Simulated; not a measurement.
Reactions of CH$_{3}$CdClS (`C[S][Cd][Cl]`).

Gas-phase electronic energies from the program, PBE0-D4/def2-TZVP geometries. CCSD(T)/CBS is the MP2 limit (def2-TZVPP, def2-QZVPP) plus CCSD(T) − MP2 in def2-TZVPP, frozen cores. This one scheme is used for every species. def2 core potentials past Kr. For Br, Cd outer-core shells are correlated without core-valence functions, which leaves a few kJ/mol of doubt a bond. Scalar relativity is left out up to krypton. Each species was taken in one conformer, which may not be the lowest.

(1) Order these by ΔE at CCSD(T)/CBS, lowest first. (An estimate is asked.)
A. `C[S][Cd][Cl]` + `OBS` → `COBS` + `[SH][Cd][Cl]`
B. `C[S][Cd][Cl]` + `O[SiH3]` → `[SiH3][O][Cd][Cl]` + CH₃SH
C. `C[S][Cd][Cl]` + NH₃ → `C[S][Cd][NH2]` + HCl
D. `C[S][Cd][Cl]` + `BO[SiH2]Br` → `[Cl][Cd][Br]` + `BO[SiH2]SC`
E. `C[S][Cd][Cl]` + CH₃OH → `C[O][Cd][Cl]` + CH₃SH
F. `C[S][Cd][Cl]` + CH₃SH → `C[S][Cd][S]C` + HCl
G. `C[S][Cd][Cl]` + HCl → `[Cl][Cd][Cl]` + CH₃SH

Largest T1 diagnostic: 0.016, for `C[O][Cd][Cl]`.

## Answers

(1) G (-0.38 eV), D (-0.29 eV), A (+0.26 eV), F (+0.45 eV), B (+0.59 eV), E (+0.91 eV), C (+1.40 eV).

Wall times of runs on species here: PBE0-D4/def2-TZVP vibrational analysis (15 runs), 1.5 s to 3.4 min each. They ran on 2 to 4 threads of various AMD EPYC, Arm Neoverse and Intel Xeon processors (where recorded). Some shared hosts; development build.
